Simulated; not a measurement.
CH6FSi2, SMILES `C[SiH](F)[SiH2]` radical: the same geometry under several functionals.

```yaml
crystal:
  periodic: [false, false, false]
  atoms:
    - {symbol: C, position_ang: [0.076513, 1.465611, 0.241162]}
    - {symbol: Si, position_ang: [-0.388544, -0.284923, 0.666014]}
    - {symbol: F, position_ang: [0.263750, -0.631790, 2.095409]}
    - {symbol: Si, position_ang: [0.343785, -1.879094, -0.871093]}
    - {symbol: H, position_ang: [-0.393673, 1.763053, -0.699696]}
    - {symbol: H, position_ang: [-0.259764, 2.149292, 1.025285]}
    - {symbol: H, position_ang: [1.157797, 1.569823, 0.130163]}
    - {symbol: H, position_ang: [-1.863416, -0.419397, 0.808925]}
    - {symbol: H, position_ang: [-0.587154, -2.077677, -2.016195]}
    - {symbol: H, position_ang: [1.733906, -1.705899, -1.376873]}
basis:
  gaussian: {orbitals: def2-TZVPP}
magnetization: {spin_polarized: true, initial_magnetization: 1}
hamiltonian: {xc: lda}
output: {orbitals: {seedname: orbitals}}
```

```sh
$ dft run in.yaml --threads 4 --pin off --events-out ev --progress --plain --max-ram 10444MiB
```

Output, abridged:

```
Functional definition: SPW92
1266 factors; their error is unknown
mean field evaluation 1: about -19507.5700 eV, gradient 5.0e1 eV
mean field evaluation 2: about -19479.9611 eV, gradient 8.0e1 eV
mean field evaluation 4: about -19517.8903 eV, gradient 7.4e0 eV
mean field evaluation 8: about -19518.1385 eV, gradient 2.5e-1 eV
mean field evaluation 16: about -19518.0997 eV, gradient 2.1e-4 eV
mean field -19518.09968031 eV, -717.2769334083 hartree, gradient 1.4e-5 eV, S^2 0.752085; 0 other end points of the search recorded, 0 dependent functions left out
reference -19518.09972220 eV, -717.2769349479 hartree; 25, 24 occupied and 205, 206 virtual orbitals, 1266 factors
Total energy: -19518.09972220 eV, -717.2769349479 hartree
```

Hardware: 4 threads of an AMD EPYC 7B13 on a shared host. Wall time 1.5 s, peak host memory 0.33 GiB.

Changing it to `hamiltonian: {xc: {name: PBE-QIDH}}` (abridged; 4.6 s):

```
Functional definition: PBE-QIDH
mean field evaluation 16: about -19587.3496 eV, gradient 1.8e-4 eV
mean field -19587.34955778 eV, -719.8218194659 hartree, gradient 8.5e-6 eV, S^2 0.757917
12 core orbitals not correlated: weight in the atoms' cores, before any rotation towards them, 1.000 or more for the frozen orbitals, at most 0.000 for the correlated occupied ones
second order -20.00480685 eV of doubles, -0.00000000 eV of singles
Total energy: -19594.01784075 eV, -720.0668743453 hartree
```

Changing it to `hamiltonian: {xc: {name: LC-wPBE}}` (abridged; 3.2 s):

```
Functional definition: LC-wPBE
mean field evaluation 16: about -19602.7384 eV, gradient 6.2e-4 eV
mean field -19602.73842455 eV, -720.3873498887 hartree, gradient 3.7e-5 eV, S^2 0.756582
Total energy: -19602.73842455 eV, -720.3873498890 hartree
```

With the line `hamiltonian: {xc: {name: B3LYP}, dispersion: d4}` and forces (abridged; 3.9 s):

```
Functional definition: B3LYP
mean field evaluation 16: about -19611.0938 eV, gradient 6.1e-5 eV
mean field -19611.09378960 eV, -720.6944038911 hartree, gradient 6.1e-5 eV, S^2 0.753457
Total energy: -19611.43384492 eV, -720.7069006933 hartree
Atom 0 force     0.022389     0.108804    -0.022830 eV/Å
Atom 1 force    -0.210595    -0.019407    -0.115749 eV/Å
Atom 2 force     0.084109    -0.045314     0.175486 eV/Å
Atom 3 force     0.042625    -0.088132    -0.098760 eV/Å
Atom 4 force     0.029964     0.003167     0.044130 eV/Å
Atom 5 force     0.023967    -0.012130    -0.044239 eV/Å
Atom 6 force    -0.051767     0.013326     0.002513 eV/Å
Atom 7 force     0.079910     0.010618    -0.004889 eV/Å
Atom 8 force     0.049727     0.024025     0.047786 eV/Å
Atom 9 force    -0.070329     0.005044     0.016550 eV/Å
Dipole moment:    -0.053933     0.225901    -0.232926 e Å
```

With the line `hamiltonian: {xc: {name: r2SCAN0}, dispersion: d4}` (abridged; 6 s):

```
Functional definition: r2SCAN0
mean field evaluation 16: about -19605.9644 eV, gradient 1.2e-4 eV
mean field -19605.96443450 eV, -720.5059035677 hartree, gradient 3.9e-5 eV, S^2 0.757956
Total energy: -19606.02502926 eV, -720.5081303841 hartree
```

The same input with `hamiltonian: {xc: {name: wB97X-V}}` (abridged; 8.5 s):

```
Functional definition: wB97X-V
mean field evaluation 16: about -19605.9711 eV, gradient 5.2e-4 eV
mean field -19605.97106209 eV, -720.5061471272 hartree, gradient 6.8e-5 eV, S^2 0.753223
Total energy: -19605.97106055 eV, -720.5061470709 hartree
```

B3LYP takes the VWN-RPA correlation (the form of Gaussian; ORCA's B3LYP/G).
